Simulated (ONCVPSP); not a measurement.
## Varying the ONCV potential for U (Z = 92)

Base potential:

- Element: U
- Generator: ONCVPSP 4.0.1
- Type: optimised norm-conserving Vanderbilt (ONCV)
- Functional: PBE
- Relativity: scalar-relativistic
- Frozen core: [Xe] 4f14 5d10
- Valence charge: 14
- Reference configuration: 5f3 6s2 6p6 6d1 7s1.5 7p0.5
- Partial waves: 6s+7s: rc 2.45 bohr, ncon 4, nbas 8, qcut 5.7 1/bohr, 2 projectors; 6p+7p: rc 3.25 bohr, ncon 3, nbas 7, qcut 3.8 1/bohr, 2 projectors; 6d: rc 3.15 bohr, ncon 3, nbas 7, qcut 3.6 1/bohr, 1 projector; 5f: rc 1.40 bohr, ncon 4, nbas 9, qcut 8.4 1/bohr, 2 projectors, debl 2.9 Ha
- Local potential: polynomial inside 1.30 bohr (lpopt 5, dvloc0 2 Ha)
- Core correction: polynomial model core, fcfact 0.25

Cutoffs, loose and tight: the cutoffs (Ha) at which the residual kinetic energy of the hardest occupied pseudo-wave falls to 1 and 0.1 mHa per electron. They do not see the model core or the augmentation charge, which bear on the density cutoff. Test errors are all-electron minus pseudo excitation energies from the reference, over the configurations 5f3 6s2 6p6 6d1 7s2 7p0; 5f3 6s2 6p6 6d1 7s1 7p0; 5f3 6s2 6p6 6d1 7s0 7p0; 5f3 6s2 6p6 6d1 7s0 7p2. A dash means not determined; rows that change the core or the reference have their own tests.

A true bound ghost makes a file unfit for plane-wave use even where its test errors are small: the radial tests pick states by their node count and pass the ghost by.

```csv
change,outcome,"cutoff, loose","cutoff, tight",bound ghosts,GHOST(+) flags above zero,largest test error (meV)
base,generated,85 Ha,174 Ha,s,"p, d",-9.3
s: nbas 7,generated,85 Ha,174 Ha,s,"p, d",-9.3
"core [Xe] 4f14 5d10 6s2, valence charge 12; reference 5f4 6p6 7s2; waves now 7s: rc 3.55 bohr, ncon 4, nbas 7, qcut 1.4 1/bohr, 2 projectors, debl 2.2 Ha; 6p: rc 2.70 bohr, ncon 4, nbas 8, qcut 5.7 1/bohr, 3 projectors, debl 4 Ha; d scattering state at 0.11 Ha: rc 3.10 bohr, ncon 4, nbas 8, qcut 3.7 1/bohr, 3 projectors, debl 0.6 Ha; 5f: rc 1.75 bohr, ncon 4, nbas 9, qcut 11.9 1/bohr, 2 projectors, debl 3 Ha; local potential polynomial inside 1.30 bohr (lpopt 4, dvloc0 4 Ha)","generated, projector energies reset by the program",40 Ha,45 Ha,s,"s, p",4 of 4 tests not solved or not reliable
functional LDA (Perdew-Zunger),generated,84 Ha,174 Ha,s,"p, d",-9.0
"core correction Teter function fitted to the true core (icmod 2), fcfact 0.25",generated,85 Ha,174 Ha,s,"p, d",-8.5
p: rc 3.4,generated,85 Ha,174 Ha,s,"p, d",-10
p: qcut 4.8,generated,85 Ha,174 Ha,s,"p, d",-8.0
```

Timing: 7 timed runs behind this took 7.3 to 8.5 s of wall time each (median 8.2 s), on one thread (processor not recorded).
